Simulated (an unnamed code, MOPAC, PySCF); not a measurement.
Isomers of CH5InO: 1 is [CH3][InH][OH], 2 is [O](C)[InH2]; one conformer of each (the lowest of an xTB search), B3LYP-D3(BJ)/def2-TZVP minima.
Isomer 1 (charge 0, multiplicity 1):
```json
[
 {"atom": "C", "x (Å)": "-1.3976", "y (Å)": "-0.1161", "z (Å)": "0.2414"},
 {"atom": "In", "x (Å)": "0.5865", "y (Å)": "0.5328", "z (Å)": "-0.2840"},
 {"atom": "O", "x (Å)": "1.8951", "y (Å)": "-0.9535", "z (Å)": "0.0933"},
 {"atom": "H", "x (Å)": "-1.8220", "y (Å)": "0.5407", "z (Å)": "0.9998"},
 {"atom": "H", "x (Å)": "-1.3357", "y (Å)": "-1.1311", "z (Å)": "0.6285"},
 {"atom": "H", "x (Å)": "-2.0451", "y (Å)": "-0.0970", "z (Å)": "-0.6347"},
 {"atom": "H", "x (Å)": "1.3107", "y (Å)": "1.9599", "z (Å)": "-0.9259"},
 {"atom": "H", "x (Å)": "2.8081", "y (Å)": "-0.7358", "z (Å)": "-0.1184"}
]
```
Isomer 2 (charge 0, multiplicity 1, Z-matrix in Å and degrees):
```
O
C 1 1.4083
H 2 1.0964 1 110.14
H 2 1.0964 3 107.70 1 -120.13
H 2 1.0993 3 107.56 4 -115.66
In 1 2.0017 2 124.40 3 120.68
H 6 1.7075 1 111.00 2 179.99
H 6 1.7183 7 136.84 1 -180.00
```

No zero-point or thermal terms.

Correlated levels freeze the cores. Filled d and f shells under p-block atoms count as core. CBS(a, b) extrapolates the correlation energy as X⁻³ and adds the Hartree–Fock energy of set b. Rows in 3-21G, LANL2DZ, STO-3G carry no dispersion term and start afresh at each structure; the Pople sets are all-electron and without relativity. LANL2DZ brings its own core potentials from Na on. The state reached by AM1, PM3, PM6, PM7 isn't checked; PM7 holds dispersion and hydrogen-bond terms.

The values were computed with the unnamed code; MOPAC for AM1, PM3, PM6, PM7 (differences of heats of formation); PySCF for 3-21G rows, LANL2DZ rows, STO-3G rows, the dispersion terms. Each number belongs to the level named beside it. In def2 rows elements past Kr take small-core potentials, without spin–orbit coupling.

Other levels give for the electronic energy of isomer 2 less that of isomer 1: PBE/def2-TZVPP 20.07; B3LYP/def2-TZVPP 19.44; B3LYP-D3(BJ)/def2-TZVPP 19.48; wB97M-V/def2-TZVPP 20.26; MP2/CBS(def2-TZVPP, def2-QZVPP) + ΔCCSD(T)/def2-TZVPP 21.99 kcal/mol.

Common cheap choices:

```csv
level,electronic energy of isomer 2 less that of isomer 1 (kcal/mol)
AM1,5.84
PM3,17.19
PM6,31.98
PM7,21.74
HF/STO-3G,5.26
HF/3-21G,17.06
B3LYP/3-21G,14.41
B3LYP/LANL2DZ,21.54
```
